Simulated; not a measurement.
Question: These are the eigenvalues of the occupied orbitals of an atom or ion with whole-number occupations (hartree). Method: Dirac Kohn-Sham, PBEsol, spin-unpolarised, spherical densities, point nucleus; computed with a radial shooting solver on a logarithmic mesh with Libxc functionals.

| orbital | eigenvalue |
|---|---|
| 1s1/2 | -8051.102 |
| 2s1/2 | -1676.562 |
| 2p1/2 | -1623.525 |
| 2p3/2 | -1102.607 |
| 3s1/2 | -454.1800 |
| 3p1/2 | -431.3613 |
| 3p3/2 | -304.1795 |
| 3d3/2 | -274.0368 |
| 3d5/2 | -253.9349 |
| 4s1/2 | -133.4729 |
| 4p1/2 | -122.7928 |
| 4p3/2 | -85.99456 |
| 4d3/2 | -71.17880 |
| 4d5/2 | -65.63706 |
| 4f5/2 | -46.26126 |
| 4f7/2 | -44.60692 |
| 5s1/2 | -37.03322 |
| 5p1/2 | -32.28029 |
| 5p3/2 | -21.37629 |
| 5d3/2 | -14.99328 |
| 5d5/2 | -13.52689 |
| 6s1/2 | -8.25800 |
| 6p1/2 | -6.45819 |
| 5f5/2 | -5.88158 |
| 5f7/2 | -5.54515 |
| 6p3/2 | -3.87510 |
| 6d3/2 | -1.81814 |
| 6d5/2 | -1.57236 |
| 7s1/2 | -1.36845 |
| 7p1/2 | -0.87961 |
| 7p3/2 | -0.48784 |
| 6f5/2 | -0.01654 |

Which element is it, and in what charge state? The configuration may be excited. Open shells, if any, fill j = l - 1/2 first.

Answer: Z = 117, tennessine, charge 0: Ts in [Rn] 5f14 6d8 7s2 7p5 6f2. The list shows which subshells hold electrons but not how many an open one holds; the 1s level, -8051.1 hartree, gives Z - s = 126.9 by -(Z - s)^2/2, which with screening and relativity narrows Z to a few neighbours, and the depths of the outer levels then fix element, charge and occupations together.

The run behind this took 0.45 s of wall time on one thread of Arm Neoverse N1. The host was shared with other jobs, which can slow a run.
